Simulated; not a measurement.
Problem. All-electron atom: Md45+ in [Kr] 4d10 4f10. All-electron calculation, scalar-relativistic Kohn-Sham, LB94 model potential, spin-polarised, spherical densities, finite nucleus; open shells are filled with parallel spins first (spin-orbit coupling, left out, can overturn this in heavy ions); Fermi nuclear charge, rms radius 5.89 fm (estimated from 0.836 A^(1/3) + 0.57 fm). Program: a radial shooting solver on a logarithmic mesh with Libxc functionals. Some entries of the table are withheld. Estimate them.

orbital  occ.  eigenvalue (hartree)  <r^2> (bohr^2)  <r> (bohr)
1s down     1             -5458.390       0.0001981     0.01179
1s up       1             -5458.390       0.0001981     0.01179
2s down     1             -1115.089        0.002919     0.04941
2s up       1             -1115.081        0.002919     0.04941
2p down     3             -905.9185        0.002762     0.04741
2p up       3             -905.9114        0.002762     0.04741
3s up       1             -339.2690         0.01866      0.1276
3s down     1             -339.2342         0.01864      0.1275
3p up       3             -282.2946         0.02079      0.1338
3p down     3             -282.2385         0.02077      0.1337
3d up       5             -240.0971         0.01742      0.1222
3d down     5             -240.0618         0.01740      0.1222
4s up       1             -136.1870         0.08129      0.2686
4s down     1             -135.8747         0.08137      0.2687
4p up       3             -117.0358         0.09564      0.2906
4p down     3             -116.7472         0.09578      0.2908
4d up       5             -100.6849         0.09980      0.2953
4d down     5             -100.4016         0.10000      0.2956
4f up       7             -85.01384         0.08736         (1)
4f down     3             -84.73258         0.08749         (2)

Solution. 
(1) 4f up <r> (bohr): 0.2765
(2) 4f down <r> (bohr): 0.2767

Time and hardware: the run behind this needed 0.21 s of wall time on one thread (processor not recorded).
